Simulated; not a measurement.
Reaction (redistribution): `[SH][GaH][SH]` + `CN(C)[Si]N` → `[NH2][Ga]([SH])[SH]` + `CN(C)[SiH]`

Calculated with an electronic-structure code (gas phase, PBE0-D4/def2-TZVP geometries, no zero-point term in ΔE). CCSD(T)/CBS adds triple-zeta CCSD(T) − MP2 to the extrapolated MP2 energy (def2 sets, frozen cores). DFT in def2-TZVPP. HSE06 is defined as in plane-wave codes. For Ga outer-core shells are correlated without core-valence functions, which leaves a few kJ/mol of doubt a bond. Scalar relativity is left out up to krypton. One conformer a species, not always the lowest.

```json
{"level": "B2PLYP", "ΔE (kJ/mol)": "55.6"}
{"level": "r2SCAN", "ΔE (kJ/mol)": "61.3"}
{"level": "r2SCAN0", "ΔE (kJ/mol)": "61.3"}
{"level": "HSE06", "ΔE (kJ/mol)": "59.4"}
{"level": "HF/def2-TZVPP", "ΔE (kJ/mol)": "55.5"}
{"level": "MP2/def2-TZVPP", "ΔE (kJ/mol)": "51.0"}
{"level": "HF/def2-QZVPP", "ΔE (kJ/mol)": "56.4"}
{"level": "SCS-MP2/def2-QZVPP", "ΔE (kJ/mol)": "50.5"}
```

Question: What does CCSD(T)/CBS give? (Estimate.)

Answer: the program gave: +51.1 kJ/mol. The listed levels differ from it by 4.5, 10.2, 10.2, 8.3, 4.4, -0.1, 5.3, -0.6 kJ/mol.

Largest T1 diagnostic among the species: 0.015.

At CCSD(T), def2-SVP lies −10.3 kJ/mol from the extrapolated value and def2-TZVPP −1.6 kJ/mol. Leaving LDA and LC-ωPBE aside and taking each functional with its dispersion term where it has one, the values, not all of them listed here, spread over 11.2 kJ/mol, from B2PLYP to B97M-V. LDA lies +7.1 kJ/mol from PBE without D4. In def2-TZVPP, CCSD(T) changes the Hartree–Fock value by −6.0 kJ/mol (the triples alone add −0.4 kJ/mol) and MP2 changes it by −4.5 kJ/mol.

CCSD(T)/CBS has its own doubt, a few kJ/mol and more with outer-core shells, so smaller differences from it don't rank the levels.

Wall times of runs on species here (6 to 13 atoms): LC-wPBE/def2-TZVPP single point (4 runs), 1.8 to 3.4 s each on 2 to 4 threads; CCSD(T)/def2-QZVPP single point, 6 s on one NVIDIA H100 GPU, with 2 threads; MP2/def2-QZVPP single point (3 runs), 13 to 35 s each on 4 threads; PBE0-D4/def2-TZVP vibrational analysis (4 runs), 82 s to 3.4 min each on 2 to 4 threads. They ran on Arm Neoverse V1 or Arm Neoverse V2 (where recorded). Some hosts and some GPUs were shared with other jobs. The program was a development build.
